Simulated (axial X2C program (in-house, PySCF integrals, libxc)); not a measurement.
Levels of FlH by electron attachment to FlH⁺ (EOM-EA-CCSD)

Calculated with an axial X2C code built on PySCF integrals: two-component X2C with atomic mean-field Coulomb and Gaunt terms, Gaussian nuclei, basis Fl dyall-acv3z, H dyall-av3z with contracted cores.

R = 2.079 Å (near the PBE0 minimum at charge 0 of the determinant lowest at the starting distance; the state shown can have its own minimum elsewhere).

Hartree–Fock spinors of FlH⁺ (one of each Kramers pair; a window near the gap, which can cut inner shells):

| ω | occupied | ε (eV) | character |
| --- | --- | --- | --- |
| 1/2 | yes | -32.22 | 98% Fl d |
| 5/2 | yes | -27.73 | 100% Fl d |
| 1/2 | yes | -27.64 | 96% Fl d |
| 3/2 | yes | -27.60 | 99% Fl d |
| 1/2 | yes | -26.08 | 77% Fl s, 10% H s, 9% H p |
| 1/2 | yes | -16.88 | 58% Fl p, 32% H s, 4% Fl s |
| 1/2 | no | -7.03 | 58% Fl p, 24% H s, 7% H p |
| 3/2 | no | -4.28 | 88% Fl p, 11% H p |
| 1/2 | no | -3.09 | 40% Fl s, 31% Fl p, 18% H s |
| 1/2 | no | -2.33 | 33% Fl p, 24% Fl s, 22% Fl d |
| 1/2 | no | -1.99 | 88% Fl p, 8% H s |
| 1/2 | no | -1.62 | 76% Fl p, 15% Fl d, 4% H p |

Levels of FlH obtained by attaching an electron to FlH⁺:

```csv
Ω,binding energy (eV),above lowest (cm⁻¹),attached spinor,one-particle weight
1/2,7.443,0,"55% Fl pπ, 25% H sσ",0.95
3/2,5.008,19638,"88% Fl pπ, 10% H pπ",0.97
1/2,3.776,29571,"32% Fl pσ, 20% Fl sσ, 16% Fl pπ",0.81
1/2,2.368,40926,"29% Fl pπ, 24% Fl dσ, 18% Fl sσ",0.62
1/2,2.102,43077,"61% Fl pσ, 23% Fl pπ, 11% H sσ",0.95
```

This point took 22 s on 1 thread of Intel(R) Xeon(R) Processor @ 2.30GHz, with other jobs on the host.

Reference electrons by ω block (each with its −ω partner): 1/2: 30, 3/2: 17, 5/2: 8, 7/2: 2. 14 electrons of FlH⁺ correlated (inner shells frozen), 92 natural virtual spinors (a truncated set); levels can be off by some tenths of an eV. Roots sought by Ω: (1/2: 5, 3/2: 4, 5/2: 2, 7/2: 1); rows need 60 % one-particle weight and stop where some Ω has no more roots. Missing are any skipped roots, higher Ω and states of a further excitation; these come out far too high here and may in truth be low or lowest. T1 of the reference 0.015 (Lee–Taylor). The reference was not checked to be the lowest state of its species. Number of frozen shells: Fl 6 s, 5 p, 3 d, 2 f; H none. Large amplitudes in the reference (orbital relaxation or multireference character) lower the reliability. Left out with split weight: Ω = 1/2 at 2.96 eV (0.60).
